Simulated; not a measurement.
C4H8BN can be A, `BCC1CC=N1`, or B, `B/C(=C\C)N=C`.

Gas-phase electronic energies from the program, PBE0-D4/def2-TZVP geometries. CCSD(T)/CBS adds triple-zeta CCSD(T) − MP2 to the extrapolated MP2 energy (def2 sets, frozen cores). Functionals use def2-TZVPP. B3LYP here is the variant with VWN-RPA as its local correlation; programs differ in this. One conformer a species, not always the lowest.

A:

Z-matrix (Å, degrees):
```
C
C 1 1.509
B 1 1.554 2 115.7
H 1 1.107 2 109.4 3 115.4
H 1 1.096 2 110.9 3 -129.6
C 2 1.553 1 119.1 3 169.9
N 2 1.492 1 112.7 3 68.2
H 2 1.094 1 110.6 3 -55.7
H 3 1.198 1 120.4 2 -159.9
H 3 1.198 1 120.6 2 24.5
C 6 1.495 2 80.8 1 -115.8
H 6 1.093 2 116.9 1 128.9
H 6 1.093 2 115.2 1 -1.4
H 11 1.090 6 133.9 2 -179.4
```

B:

Z-matrix (Å, degrees):
```
C
C 1 1.479
H 1 1.096 2 110.0
H 1 1.095 2 109.7 3 116.0
H 1 1.087 2 113.2 3 -122.1
C 2 1.355 1 128.6 3 122.1
H 2 1.090 1 115.7 3 -58.8
B 6 1.535 2 122.7 1 -9.5
N 6 1.419 2 114.1 1 177.3
H 8 1.196 6 120.6 2 -167.8
H 8 1.194 6 121.2 2 9.4
C 9 1.262 6 119.1 2 -151.0
H 12 1.089 9 118.9 6 -179.7
H 12 1.097 9 123.8 6 0.5
```

(1) Which isomer does CCSD(T)/CBS put lower? Give the gap. (Estimate.)

(2) Give E(B) − E(A) in kcal/mol with B2PLYP, PBE0-D4, MP2/def2-TZVPP, CCSD(T)/def2-TZVPP, B3LYP-D4, r2SCAN-D4, CCSD/def2-TZVPP. (Best estimate.)

Largest T1 diagnostic: 0.012.

Results:

(1) The program gave: B, by 7.1 kcal/mol.

(2) The calculation gave: B2PLYP -10.3, PBE0-D4 -6.1, MP2/def2-TZVPP -5.6, CCSD(T)/def2-TZVPP -6.9, B3LYP-D4 -12.4, r2SCAN-D4 -9.3, CCSD/def2-TZVPP -6.1. None reverses the order clearly.

From PBE to PBE0 (25 % exact exchange), in def2-TZVPP and without D4, E(B) − E(A) moves by +2.8 kcal/mol. In def2-TZVPP, CCSD(T) changes the Hartree–Fock value by +2.4 kcal/mol (the triples alone add −0.8 kcal/mol) and MP2 changes it by +3.8 kcal/mol.

Wall-clock times of runs on species here (14 atoms): PBE0-D4/def2-TZVPP single point (2 runs), 2 to 3.5 s each; r2SCAN-D4/def2-TZVPP single point (2 runs), 3 to 6.5 s each; B3LYP-D4/def2-TZVPP single point (2 runs), 3.5 to 6.5 s each; PBE0-D4/def2-TZVP relaxation (2 runs), 24 to 48 s each; PBE0-D4/def2-TZVP vibrational analysis, 3.6 min; CCSD(T)/def2-TZVPP single point (2 runs), 6.2 to 16 min each. They ran on 4 threads of Arm Neoverse V2 or Intel Xeon Platinum 8559C (where recorded). Some hosts were shared, and the program was a development build.
